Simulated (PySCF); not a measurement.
Isomers of C3H3CuN2S (singlet state). Theory: PBE0-D3(BJ)/def2-SVP geometry optimisation, gas phase (PySCF 2.14.0). Energies are electronic, without zero-point or thermal terms, for one conformer each. No frequencies were run at this level. Point groups hold within 0.08 Å.

Problem. Order them by energy at this level, lowest first, and give relative energies in kJ/mol.
A. `C[N+]#[C-]->[Cu][N]=C=S`
B. `CC#[N]->[Cu][N]=C=S`

Solution. B (0.0), A (51.4).

```
                 SMILES       E (Eh)  E rel (kJ/mol)  dipole (D)  point group         A, B, C (MHz)
    CC#[N]->[Cu][N]=C=S  -2263.21815             0.0       14.62            –  154265, 403.2, 403.2
C[N+]#[C-]->[Cu][N]=C=S  -2263.19857            51.4       13.49     near C3v  151413, 400.9, 400.9
```

Problem. How do the relative energies change in single points at B3LYP/pcSseg-1 (pcSseg-2 on Cu) (no added dispersion term) on the same geometries?

Solution. 
```json
{"SMILES": "CC#[N]->[Cu][N]=C=S", "PBE0-D3(BJ)/def2-SVP (kJ/mol)": "0.0", "B3LYP/pcSseg-1 (pcSseg-2 on Cu) (kJ/mol)": "0.0", "shift": "0.0"}
{"SMILES": "C[N+]#[C-]->[Cu][N]=C=S", "PBE0-D3(BJ)/def2-SVP (kJ/mol)": "51.4", "B3LYP/pcSseg-1 (pcSseg-2 on Cu) (kJ/mol)": "55.7", "shift": "+4.3"}
```

Each column counts from its own lowest isomer. The order is unchanged; the largest shift is 4.3 kJ/mol.

Wall times with 10 atoms in the input: B3LYP/pcSseg-1 Cu:pcSseg-2 NMR shielding (2 runs), 20 to 53 s each; PBE0-D3(BJ)/def2-SVP geometry optimisation (2 runs), 65 s to 1.8 min each. They ran on one thread of Arm Neoverse N1 or Intel Xeon 6975P-C. The times give a sense of scale, and aren't a controlled comparison. The hosts were shared, so the times are rough.
